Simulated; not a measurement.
Isolated molecules relaxed with PBE0-D4/def2-TZVP; ΔE leaves out vibrations. CCSD(T)/CBS adds triple-zeta CCSD(T) − MP2 to the extrapolated MP2 energy (def2 sets, frozen cores). Functionals use def2-TZVPP. B3LYP here is the variant with VWN-RPA as its local correlation; programs differ in this. Scalar relativity is left out up to krypton. Each species was taken in one conformer, which may not be the lowest.

Reaction (ligand exchange at a Zn–O bond): `FC(F)[O][ZnH]` + `BNC` → `B[N](C)[ZnH]` + `OC(F)F`

```json
{"level": "B3LYP-D4", "ΔE (kJ/mol)": "61.5"}
{"level": "PBE0", "ΔE (kJ/mol)": "56.8"}
```

Problem. What does CCSD(T)/CBS give? (An estimate is asked.)

Solution. Computed: +57.1 kJ/mol. The listed levels differ from it by 4.4, -0.3 kJ/mol.

Largest T1 diagnostic among the species: 0.016.

The D4 term adds −3.1 kJ/mol with B3LYP and −1.7 kJ/mol with PBE0; it sums over pairs of atoms, weighted by their polarisabilities, and B3LYP, whose exchange is more repulsive, gets the larger term. In def2-TZVPP, CCSD(T) changes the Hartree–Fock value by −19.6 kJ/mol (the triples alone add −3.1 kJ/mol) and MP2 changes it by −22.9 kJ/mol.

CCSD(T)/CBS has its own doubt, a few kJ/mol, so smaller differences from it don't rank the levels.

Wall times of runs on species here (6 to 10 atoms): PBE0-D4/def2-TZVPP single point (4 runs), 0.85 to 4.7 s each; PBE0-D4/def2-TZVP vibrational analysis (3 runs), 28 s to 2.5 min each. They ran on 2 to 4 threads of various AMD EPYC and Arm Neoverse processors (where recorded). Some hosts were shared, so the times are rough. The program was a development build.
